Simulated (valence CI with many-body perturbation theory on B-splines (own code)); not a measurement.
# Level structure of Lr96+

Calculated by relativistic CI+MBPT: five valence electrons over a frozen Dirac-Fock core [He], a basis of 9 s, 9 p, 8 d, 6 f, 3 g, 1 h functions for each j, with the one-electron correlation potential Σ1 (screened to all orders), the two-electron term Σ2, the three-electron term Σ3, Breit, model QED; selected single and double excitations, second order for the rest, scaled by the run's own slope (own B-spline code, finite nucleus).

No measured spectrum was set against this ion. As an estimate, large intervals hold to a few tenths of a per cent, small ones and those within an open d or f shell to about a per cent. Among the levels kept, up to 1800 cm⁻¹ of a level comes from second order outside the variational space, and about a tenth of that is noise between levels of different J, which matters for small intervals.

Levels 1 to 38 of 38, with energies above the lowest level, (2s^2 2p1/2^2 2p3/2) J=3/2. "Leading %" is the weight of the configuration and term that name the level; weights of strongly mixed levels are sums over their largest components and can fall short, so below about 35 % the name and the second component can differ from the true leading terms, or belong to a minority configuration. In the jj column 3d3/2^4 stands for four electrons in 3d with j = 3/2. Lifetimes count E1, E2, E3, M1 and M2 decay at the calculated energies, and are blank where another channel may lead or the interval is too uncertain; long ones can be off by a factor of two.

```
No.  Configuration  Term    J  E (Ry)  Leading %                      Leading jj     Second component  Lifetime
  1        2s2 2p3   2P°  3/2     0.0         50      2s^2 2p1/2^2 2p3/2 (100 %)     28 % 2s2 2p3 2D°          
  2        2s2 2p3   4S°  3/2   516.6         56      2s^2 2p1/2 2p3/2^2 (100 %)     44 % 2s2 2p3 2D°    350 fs
  3        2s2 2p3   2D°  5/2   517.8        100      2s^2 2p1/2 2p3/2^2 (100 %)                        1.83 ps
  4        2s2 2p3   2P°  1/2   525.0        100      2s^2 2p1/2 2p3/2^2 (100 %)                         658 fs
  5         2s 2p4    4P  5/2   560.4         68      2s 2p1/2^2 2p3/2^2 (100 %)       32 % 2s 2p4 2D   9.47 fs
  6         2s 2p4    2S  1/2   573.4         66      2s 2p1/2^2 2p3/2^2 (100 %)       23 % 2s 2p4 4P   2.88 fs
  7         2s 2p4    2P  3/2   573.5         54      2s 2p1/2^2 2p3/2^2 (100 %)       34 % 2s 2p4 2D   1.48 fs
  8        2s2 2p3   2P°  3/2  1044.4         50             2s^2 2p3/2^3 (99 %)     28 % 2s2 2p3 2D°    124 fs
  9         2s 2p4    4P  3/2  1081.6         87        2s 2p1/2 2p3/2^3 (100 %)        9 % 2s 2p4 2D   2.97 fs
 10         2s 2p4    2D  5/2  1084.6         68        2s 2p1/2 2p3/2^3 (100 %)       32 % 2s 2p4 4P   3.01 fs
 11         2s 2p4    2D  3/2  1093.9         58        2s 2p1/2 2p3/2^3 (100 %)       42 % 2s 2p4 2P   1.26 fs
 12         2s 2p4    2P  1/2  1094.0         66        2s 2p1/2 2p3/2^3 (100 %)       34 % 2s 2p4 4P   1.24 fs
 13            2p5   2P°  3/2  1142.4         99          2p1/2^2 2p3/2^3 (99 %)                        1.00 fs
 14     2s2 2p2 3s    4P  1/2  1217.1         45         2s^2 2p1/2^2 3s (100 %)   33 % 2s2 2p2 3s 2S    736 as
 15     2s2 2p2 3p   2P°  1/2  1230.4         48      2s^2 2p1/2^2 3p1/2 (100 %)  37 % 2s2 2p2 3p 4D°   48.1 fs
 16     2s2 2p2 3p   2P°  3/2  1383.9         36      2s^2 2p1/2^2 3p3/2 (100 %)  19 % 2s2 2p2 3p 4D°   15.4 fs
 17     2s2 2p2 3d    2D  3/2  1393.6         44      2s^2 2p1/2^2 3d3/2 (100 %)   31 % 2s2 2p2 3d 4F    964 as
 18     2s2 2p2 3d    2D  5/2  1427.5         38      2s^2 2p1/2^2 3d5/2 (100 %)   18 % 2s2 2p2 3d 4D    171 as
 19         2s 2p4    4P  1/2  1615.4         43              2s 2p3/2^4 (100 %)       34 % 2s 2p4 2S   1.46 fs
 20            2p5   2P°  1/2  1663.9        100           2p1/2 2p3/2^4 (100 %)                         747 as
 21     2s2 2p2 3s    4P  3/2  1737.0         88     2s^2 2p1/2 2p3/2 3s (100 %)    9 % 2s2 2p2 3s 2P   1.25 fs
 22     2s2 2p2 3s    2D  5/2  1738.0         66     2s^2 2p1/2 2p3/2 3s (100 %)   34 % 2s2 2p2 3s 4P   1.11 fs
 23     2s2 2p2 3s    2P  1/2  1738.1         67     2s^2 2p1/2 2p3/2 3s (100 %)   33 % 2s2 2p2 3s 4P    554 as
 24     2s2 2p2 3s    2D  3/2  1739.0         64     2s^2 2p1/2 2p3/2 3s (100 %)   35 % 2s2 2p2 3s 2P    580 as
 25     2s2 2p2 3p   4P°  1/2  1749.8         50  2s^2 2p1/2 2p3/2 3p1/2 (100 %)  28 % 2s2 2p2 3p 4D°   67.1 fs
 26     2s2 2p2 3p   4D°  3/2  1750.1         53  2s^2 2p1/2 2p3/2 3p1/2 (100 %)  24 % 2s2 2p2 3p 2D°   60.3 fs
 27     2s2 2p2 3p   2F°  5/2  1750.6         51  2s^2 2p1/2 2p3/2 3p1/2 (100 %)  30 % 2s2 2p2 3p 2D°   53.3 fs
 28     2s2 2p2 3p   2P°  3/2  1757.4         43   2s^2 2p1/2 2p3/2 3p1/2 (99 %)  23 % 2s2 2p2 3p 2D°   32.3 fs
 29      2s 2p3 3s   4P°  5/2  1776.3         50     2s 2p1/2^2 2p3/2 3s (100 %)   23 % 2s 2p3 3s 6S°   1.45 fs
 30      2s 2p3 3s   2P°  3/2  1780.1         36      2s 2p1/2^2 2p3/2 3s (99 %)   22 % 2s 2p3 3s 4S°    620 as
 31      2s 2p3 3s   2P°  1/2  1787.9         44     2s 2p1/2^2 2p3/2 3s (100 %)   29 % 2s 2p3 3s 4D°    481 as
 32      2s 2p3 3s   2P°  3/2  1789.4         41     2s 2p1/2^2 2p3/2 3s (100 %)   20 % 2s 2p3 3s 4S°    911 as
 33      2s 2p3 3p    2D  5/2  1790.5         27  2s 2p1/2^2 2p3/2 3p1/2 (100 %)    19 % 2s 2p3 3p 4D    417 as
 34      2s 2p3 3p    4P  3/2  1790.8         30  2s 2p1/2^2 2p3/2 3p1/2 (100 %)    19 % 2s 2p3 3p 6P   1.05 fs
 35      2s 2p3 3p    2P  1/2  1800.8         33   2s 2p1/2^2 2p3/2 3p1/2 (92 %)    18 % 2s 2p3 3p 4P    296 as
 36      2s 2p3 3p    2D  3/2  1801.1         37  2s 2p1/2^2 2p3/2 3p1/2 (100 %)    20 % 2s 2p3 3p 4F    514 as
 37     2s2 2p2 4s    4P  1/2  1804.2         41          2s^2 2p1/2^2 4s (92 %)   30 % 2s2 2p2 4s 2S   2.54 fs
 38     2s2 2p2 4p   2P°  1/2  1809.2         48      2s^2 2p1/2^2 4p1/2 (100 %)  37 % 2s2 2p2 4p 4D°   1.94 fs
```

The ionisation energy to 2s2 2p2 3P_0 of the next ion comes out as 33901 eV (NIST: 33900 ± 400 eV (theoretical)). All 38 levels together are meant to be complete up to 1859.5 Ry.

Time and hardware: the calculation behind this took 39 s of wall time on one thread of Arm Neoverse N1. The host was shared with other jobs.
